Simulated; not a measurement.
Correlation energies from several functionals, in hartree. Species: Lr2+ [Rn] 5f14 7s1; Rn [Rn]; Mo [Kr] 4d5 5s1; Fe3+ [Ar] 3d5; K4+ [Ne] 3s2 3p3. Method: non-relativistic Kohn-Sham, PBE, spin-polarised, spherical densities, point nucleus; computed with a radial shooting solver on a logarithmic mesh with Libxc functionals. Every spin shell is full or empty, so the densities are truly spherical. Functionals are evaluated on that one density, not self-consistently.

functional	Lr2+	Rn	Mo	Fe3+	K4+
PW92	-11.006	-8.9914	-3.8153	-2.0229	-1.2617
PZ	-11.020	-9.0018	-3.8080	-2.0109	-1.2547
Wigner	-5.4796	-4.6459	-2.0736	-1.1359	-0.71596
Chachiyo	-10.897	-8.8947	-3.7593	-1.9840	-1.2371
PBE	-6.6309	-5.3235	-2.0813	-1.0264	-0.57326
PBEsol	-7.3770	-5.9524	-2.3691	-1.1810	-0.67496
LYP	-5.6501	-4.6683	-2.0000	-1.0527	-0.63292
PW91	-7.0922	-5.7063	-2.2553	-1.1228	-0.63821
AM05	-10.431	-8.4811	-3.5428	-1.8581	-1.1451
OP (B88)	-5.5729	-4.5787	-1.9303	-1.0195	-0.60547
TPSS	-6.6258	-5.3212	-2.0780	-1.0304	-0.57968
revTPSS	-6.6707	-5.3668	-2.1056	-1.0471	-0.59263
r2SCAN	-6.7019	-5.3655	-2.1040	-1.0260	-0.57998
Tao-Mo	-6.5138	-5.2043	-1.9983	-0.96922	-0.52768

Run times: 5 timed runs behind this took 0.2 to 0.53 s of wall time each (median 0.3 s), on one thread (processor not recorded).
